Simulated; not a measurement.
Question: Coulomb parameter of the 5f shell of neutral neptunium in the model configuration [Rn] 5f4.5 6d1 7s1.5, as a second difference U = [E(n + 0.25) + E(n - 0.25) - 2 E(n)] / (0.25)^2 with all orbitals relaxed. "Bare": the charge of the atom changes with n. "Screened": the 7s shell takes up the change at fixed total charge, which measures U(5f,5f) + U(7s,7s) - 2 U(5f,7s). Method: Dirac Kohn-Sham, LDA (Slater exchange, Perdew-Wang correlation), spin-unpolarised, spherical densities, finite nucleus; open shells are shared between the two j in proportion to 2j + 1; Fermi nuclear charge, rms radius 5.7436 fm; computed with a radial shooting solver on a logarithmic mesh with Libxc functionals. Estimate both.

Answer: U(bare) = 8.563 eV, U(screened by 7s) = 2.676 eV. The step up makes a negative ion, whose loosely bound charge lowers the bare value.

Time and hardware: 5 timed runs behind this needed 0.16 to 0.37 s of wall time each (median 0.17 s), on one thread (processor not recorded).
